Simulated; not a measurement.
Ideal-gas functions of BrClH2OSn (`[OH][SnH]([Cl])[Br]`) at 400 K and 1 bar, from a frequency run at PBE0-D4/def2-TZVP.

Molar mass 252.08 g/mol, point group C1 (symmetry number 1), electronic degeneracy 1, moments of inertia 188.587, 463.354, 584.265 u Å². Harmonic wavenumbers (cm⁻¹, unscaled): 95, 111, 147, 192, 266, 380, 539, 556, 652, 874, 2011, 3883.

Use S(trans) = R[1.5 ln M + 2.5 ln T − 1.1517]; rotational temperatures θ = 24.2544 K / I; S(rot) = R[ln(√π/σ · √(T³/θAθBθC)) + 1.5]; for each mode x = 1.438777 ν̃/T, S = R[x/(eˣ − 1) − ln(1 − e⁻ˣ)] and H = RT x/(eˣ − 1); 1 cm⁻¹ = 0.0119627 kJ/mol; R = 8.31446 J/(mol·K).

**Question.** By hand: the entropy, in J/(mol·K).

**Answer.** Translation 183.9. Rotation: θ = 0.1286, 0.0523, 0.0415 K, giving 126.0. Vibration, mode by mode: 17.28, 16.00, 13.71, 11.56, 8.99, 6.33, 4.00, 3.81, 2.90, 1.54, 0.05, 0.00, in all 86.2. Electronic 0.0. Sum 396.1 J/(mol·K).

**Question.** By hand: H − E and G − E in kJ/mol, counted from the electronic energy.

**Answer.** Zero-point energy ½ × 9706 × 0.0119627 = 58.1; thermal vibration 17.3; translation, rotation and pV give 4 RT = 13.3. H − E = 88.7 kJ/mol, and G − E = 88.7 − 400 × 396.1/1000 = -69.7 kJ/mol.

Vibration gives 22 % of the entropy, 47.0 J/(mol·K) of it from the modes under 150 cm⁻¹: soft modes count most, and the harmonic formula is weakest for them. The sum counts one conformer and one mirror image; others add a mixing term.

Wall times of runs on this molecule (6 atoms): PBE0-D4/def2-TZVP relaxation, 32 s; PBE0-D4/def2-TZVP vibrational analysis, 98 s. They ran on 4 threads of Arm Neoverse V1. The hosts were shared with other jobs. The program was a development build.
